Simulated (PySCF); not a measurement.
**C9H11P: full NMR table**

* Formula: C9H11P
* SMILES: Cc1ccpc(C2CC2)c1
* InChI: InChI=1S/C9H11P/c1-7-4-5-10-9(6-7)8-2-3-8/h4-6,8H,2-3H2,1H3
* Point group of the computed structure: C1
* Carbon signals: 8
* Proton signals: 7

Atom-mapped SMILES (the numbers label the heavy atoms): `[CH3:1][c:2]1[cH:3][cH:4][p:5][c:6]([CH:7]2[CH2:8][CH2:9]2)[cH:10]1`. Hydrogens are named by the atom that carries them. Ha(C8), Ha(C9) are cis to C6 on the ring; Hb(C8), Hb(C9) are trans to C6 on the ring.

[PySCF 2.14: GIAO PBE0/pcSseg-1 shieldings; geometry from GFN2-xTB; averaged over atoms made equivalent by symmetry, fast rotation or ring inversion; relativity neglected; one computed conformer; in vacuum]

Chemical shifts δ = σref − σ; 1H and 13C vs TMS; 31P vs H3PO4, all at this level.

| carbon | δC, type | δH (multiplicity) | HMBC from (2–3 bonds) | span of the C tensor (ppm) |
| --- | --- | --- | --- | --- |
| C1 | 26.4, CH3 | 2.62 (s) | H(C10), H(C3) | 51 |
| C2 | 143.9, C | – | H(C4), H(C10), H(C3), H(C1) | 227 |
| C3 | 136.7, CH | 7.76 (m) | H(C4), H(C10), H(C1) | 215 |
| C4 | 165.7, CH | 9.04 (m) | H(C3) | 326 |
| C6 | 191.4, C | – | H(C4), H(C10), H(C7), Hb(C8)/Hb(C9), Ha(C8)/Ha(C9) | 322 |
| C7 | 25.7, CH | 1.92 (m) | H(C10), Hb(C8)/Hb(C9), Ha(C8)/Ha(C9) | 93 |
| C8/C9 | 22.7, CH2 | Ha(C8) 1.02 (m); Hb(C8) 1.40 (m) | H(C7), Hb(C8)/Hb(C9), Ha(C8)/Ha(C9) | 86 |
| C10 | 138.5, CH | 7.90 (m) | H(C3), H(C1), H(C7) | 203 |

Other nuclei:
| atoms | nucleus | environment | δ (ppm) | σ (ppm) |
| --- | --- | --- | --- | --- |
| P5 | 31P | phosphorus bonded to 2 C, in a 6-membered ring | 188.9 | 129.5 |

1. δC 191.4, 143.9: substituted aromatic carbon.
2. δC 165.7, 138.5, 136.7: aromatic CH.
3. δC 25.7, 22.7: three-membered-ring carbon; carbons of three-membered rings are unusually shielded.
4. δH 9.04, 7.90, 7.76: hydrogen on an aromatic CH; aromatic region.
5. δH 2.62: hydrogen on a methyl carbon on an aromatic ring; benzylic-type position, deshielded by the ring.

Splittings by 31P in the carbon and heteronuclear signals aren't shown, as no couplings were computed. Shifts are as computed. Against solution values, carbons near 30 ppm lie about +3 ppm off and those near 130 ppm about +5 ppm. Of 1211 compounds with measured shifts, 218 miss one by over three times the rms of a fit or turn the order of signals round; such compounds aren't used in these exercises. Experimental scales use liquid or dissolved standards, which lie at an offset from isolated H3PO4. No couplings were computed; multiplicities are counted from neighbouring protons, with m where these are inequivalent, close in shift, in a saturated or five-membered ring or joined by F or P, and br s for small geminal =CH2 splittings.

The PBE0/pcSseg-1 NMR shielding run behind this (21 atoms in its input) took 2.2 min of wall time on one thread (processor not recorded).
